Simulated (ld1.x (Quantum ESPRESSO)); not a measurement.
**Logarithmic derivatives: Pu, TM**

Pu, norm-conserving Troullier–Martins (Kleinman–Bylander form), made with ld1.x (Quantum ESPRESSO) 7.5 (PBE, fully relativistic). Core [Xe] 4f14 5d10, reference 5f6 6s2 6p6 6d0 7s1 7p1. Waves: 6p (bound): rc 2.70 bohr; 6d (bound, empty): rc 0.95 bohr; 5f (bound): rc 1.70 bohr; 6s (bound): rc 1.60 bohr. Local part: the s channel. Core correction: Bessel-smoothed model core, default radius (core density twice the valence density).

Open shells are filled in proportion to 2j + 1 (rel_dist='average').

Occupied shells without a wave of their own: 7p, 7s. They enter only through the test configuration that unscreens the potential, and ld1.x also counts them in the model core charge.

The phase is arctan(r·u′/u) with u = r·R(r), unwrapped; energies in Ry, scanned from -6 to 5 Ry. A pole is an energy at which the radial function vanishes at the test radius. The pseudo phase is shifted by a multiple of π to meet the all-electron one at the reference energy, and phase errors are pseudo minus all-electron; the curves can meet again beyond the range given. Levels narrower than the energy grid can be missing from the lists of poles.

Q: For each channel, where are the poles, and over which energies does the pseudopotential scatter like the atom?

A:

| channel | radius (bohr) | reference energy (Ry) | poles, all-electron | poles, pseudo | unbroken range about the reference energy with phases within 0.05 rad | phase error 1 Ry above the reference energy (rad) |
| --- | --- | --- | --- | --- | --- | --- |
| s | 2.97 | -3.69 | -3.64, 2.54 | -3.64, 2.33 | below -0.3 | -0.000 |
| p1/2 | 2.97 | -2.31 | -2.17, 3.67 | -2.17, 3.50 | below 0.2 | -0.002 |
| p3/2 | 2.97 | -1.58 | -1.28, 4.72 | -1.28, 3.94 | below 0.6 | -0.004 |
| d3/2 | 2.97 | -0.20 | 0.85 | 0.85 | below 3.1 | +0.001 |
| d5/2 | 2.97 | -0.17 | 1.00 | 1.01 | below 3.2 | +0.001 |
| f5/2 | 2.97 | -0.29 | -0.18, 4.03 | -0.18, 4.16 | below 1.6 | +0.003 |
| f7/2 | 2.97 | -0.21 | -0.09, 4.10 | -0.09, 4.22 | below 1.7 | +0.003 |

An occupied level of the Bessel-basis test differs from the generator's by 0.36 Ry, so cutoffs and ghosts were not judged. ld1.x takes every shell without a wave as core, so the model core holds the 7p, 7s electrons as well and exchange and correlation see them twice. This cancels in the reference configuration, but the file is broken for other ones, and its errors say nothing about a proper core correction. The 6d radius (0.95 bohr) lies inside the outermost node of the all-electron wave (1.03 bohr), which a nodeless pseudo-wave cannot match soundly.

Phases in the s channel:

| E (Ry) | all-electron | pseudo |
| --- | --- | --- |
| -6.00 | 1.415 | 1.415 |
| -5.48 | 1.405 | 1.405 |
| -4.96 | 1.390 | 1.390 |
| -4.44 | 1.366 | 1.366 |
| -3.92 | 1.260 | 1.260 |
| -3.40 | -1.714 | -1.714 |
| -2.88 | -1.774 | -1.774 |
| -2.36 | -1.815 | -1.815 |
| -1.84 | -1.867 | -1.868 |
| -1.32 | -1.950 | -1.954 |
| -0.80 | -2.120 | -2.132 |
| -0.28 | -2.617 | -2.675 |
| 0.24 | -3.805 | -3.891 |
| 0.76 | -4.359 | -4.396 |
| 1.28 | -4.545 | -4.567 |
| 1.80 | -4.636 | -4.654 |
| 2.32 | -4.693 | -4.712 |
| 2.84 | -4.736 | -4.758 |
| 3.36 | -4.775 | -4.802 |
| 3.88 | -4.814 | -4.854 |
| 4.40 | -4.862 | -4.932 |
| 4.92 | -4.930 | -5.087 |

The calculation behind this took 16 s (wall time) on one thread (processor not recorded).
